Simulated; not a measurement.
U29+, 63 electrons, occupied as [Kr] 4d10 4f14 5s2 5p1 (the NIST ground configuration). Method: scalar-relativistic Kohn-Sham, PBE, spin-polarised, spherical densities, finite nucleus; open shells are filled with parallel spins first (spin-orbit coupling, left out, can overturn this in heavy ions); Fermi nuclear charge, rms radius 5.8571 fm; computed with a radial shooting solver on a logarithmic mesh with Libxc functionals.

Normalised radial functions P(r) = r R(r), r in bohr:

```
   r/bohr * 4d down (the largest magnitude, 1.83, reaches the edge; | marks zero)
 0.002015                             *
 0.002624                             *
 0.003417                             *
 0.004413                             *
 0.005747                             *
 0.007483                             *
 0.009666                             *
  0.01259                             |*
  0.01639                             |*
  0.02117                             | *
  0.02757                             |   *
   0.0359                             |     *
  0.04637                             |         *
  0.06038                             |             *
  0.07862                             |                *
   0.1016                             |               *
   0.1322                             |         *
   0.1722                          *  |
   0.2224            *                |
   0.2896  *                          |
   0.3771   *                         |
   0.4872           *                 |
   0.6344                     *       |
    0.826                           * |
    1.067                             *
    1.389                             *
    1.809                             *
```

4d down: eigenvalue -1490.1 eV, 1 radial node at r = 0.164 bohr, <r> = 0.351 bohr, 90 % of the charge inside 0.517 bohr.

Cost: the calculation behind this needed 0.25 s on one thread (processor not recorded).
